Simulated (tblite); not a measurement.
C4H8FNSi2.
Cartesian coordinates in Å at the GFN2-xTB level; atoms count from 1:
```
atom  x, y, z in Å
C1     2.6911    0.0133    0.9843
C2     1.8120    0.1471    0.1818
C3     0.7423    0.2831   -0.7749
Si4   -0.5055    1.6195   -0.1947
N5    -1.4882    0.5413    0.7481
Si6   -1.2971   -1.1668    0.5399
C7    -0.0158   -1.0446   -0.8806
F8    -0.7117   -1.0556   -2.0898
H9     3.4714   -0.0919    1.6772
H10    1.1780    0.5209   -1.7506
H11    0.1108    2.6305    0.6621
H12   -1.2384    2.2013   -1.3225
H13   -2.1926    0.9047    1.3652
H14   -0.7256   -1.8015    1.7287
H15   -2.5209   -1.8058    0.0624
H16    0.6824   -1.8866   -0.9481
```

Computed values, GFN2-xTB/tblite, gas phase, harmonic and unscaled. Errors from tens to a few hundred cm⁻¹ against measured bands are possible. Modes of hydrogen on silicon can be 10 to 20 % off. One conformer, not necessarily the lowest.

Harmonic wavenumbers (cm⁻¹): 54.2, 94.9, 122.0, 139.0, 237.2, 288.2, 343.1, 392.2, 402.2, 438.8, 491.5, 507.3, 516.9, 526.1, 534.9, 606.8, 632.6, 644.7, 662.3, 695.9, 751.0, 772.6, 779.5, 818.5, 924.1, 987.6, 1035.3, 1055.0, 1111.0, 1137.5, 1214.5, 1251.0, 1295.7, 2241.6, 2257.2, 2279.6, 2284.8, 2289.1, 2911.6, 2925.5, 3396.3, 3506.1.

A = 1703, B = 1292, C = 1149 MHz; mass 145.018 u (most abundant isotopes); point group C1, symmetry number 1.

Question: What is the zero-point energy?

Answer: Half the sum of the wavenumbers: 22778 cm⁻¹ = 272.48 kJ/mol.

Question: Give the ideal-gas entropy at 500 K and 1 bar in the rigid-rotor, harmonic-oscillator model (classical rotation).

Answer: Translation 181.67, rotation 128.75, vibration 205.55: S = 516.0 J/(mol K).

Question: And Cp and H(500 K) − H(0)?

Answer: Cp = 237.34 J/(mol K), of which vibrations give 204.08 (their classical limit is 42 R = 349.2); H(500 K) − H(0) = 71.49 kJ/mol without the zero-point energy, 54.86 from vibrations.

Question: Blend soft modes into free rotors: weight 1/[1 + (100 cm⁻¹/ν̃)⁴] for the oscillator and the rest for a rotor with moment μB/(μ + B), μ = h/(8π²ν), B = 10⁻⁴⁴ kg m². What vibrational entropy results?

Answer: 194.44 J/(mol K) in place of 205.55, which changes −T·S at 500 K by +5.55 kJ/mol.

Question: What must be added to the electronic energy to get the Gibbs energy at 500 K and 1 bar?

Answer: ZPE + [H(500 K) − H(0)] − T·S = 272.48 + 71.49 − 257.99 = 85.98 kJ/mol.

Question: How do the functions run with temperature in this model?

Answer: 
```csv
T (K),S (J/(mol K)),Cp (J/(mol K)),H − H(0) (kJ/mol),G − H(0) (kJ/mol),ln q(vib)
150,319.2,97.3,9.29,-38.58,2.42
250,381.4,150.2,21.71,-73.65,4.87
298.15,409.8,172.3,29.49,-92.70,6.13
400,466.0,210.0,49.06,-137.35,8.86
600,561.2,258.3,96.31,-240.39,14.12
900,674.6,300.2,180.68,-426.48,21.31
```

q(vib) and H(0) count from the zero-point level.

Hindered rotation and anharmonicity are outside this model. Other conformers, if any are populated, would add a mixing term that is left out. The structure is chiral; the term R ln 2 for an equal mix with its mirror image is left out.

Timing: the GFN2-xTB harmonic vibrations run behind this (16 atoms in its input) took 0.65 s of wall time on one thread of Arm Neoverse V1. The host was shared, so the time is rough.
